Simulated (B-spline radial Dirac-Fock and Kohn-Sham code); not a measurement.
## Form factor and incoherent scattering function of Os⁴²⁺

System: Os⁴²⁺, configuration 1s2 2s2 2p6 3s2 3p6 3d10 4s2 4p4.

Method: Dirac-Fock orbitals of the configuration average with a finite nucleus. Computed with a radial B-spline solver. f₀ is the Fourier transform of the spherical electron density, S the Waller-Hartree incoherent function, and s = sin θ/λ.

| s (Å⁻¹) | f₀ | S |
| --- | --- | --- |
| 0 | 34.000 | 0.000 |
| 0.05 | 33.967 | 0.033 |
| 0.06 | 33.953 | 0.048 |
| 0.08 | 33.917 | 0.085 |
| 0.09 | 33.895 | 0.108 |
| 0.12 | 33.813 | 0.191 |
| 0.15 | 33.709 | 0.297 |
| 0.19 | 33.536 | 0.472 |
| 0.24 | 33.266 | 0.742 |
| 0.3 | 32.866 | 1.136 |
| 0.38 | 32.216 | 1.762 |
| 0.48 | 31.239 | 2.669 |
| 0.6 | 29.875 | 3.876 |
| 0.76 | 27.845 | 5.561 |
| 0.96 | 25.183 | 7.622 |
| 1.2 | 22.113 | 9.887 |
| 1.52 | 18.573 | 12.510 |
| 1.91 | 15.174 | 15.183 |
| 2.4 | 11.892 | 17.961 |
| 3.03 | 8.753 | 20.920 |
| 3.82 | 6.351 | 23.854 |
| 4.81 | 4.981 | 26.504 |
| 6.05 | 4.045 | 28.715 |

f₀ starts at the number of electrons, 34, and has fallen to half at s ≈ 1.70 Å⁻¹. The sum of ⟨r²⟩ over the electrons is 1.767 bohr².
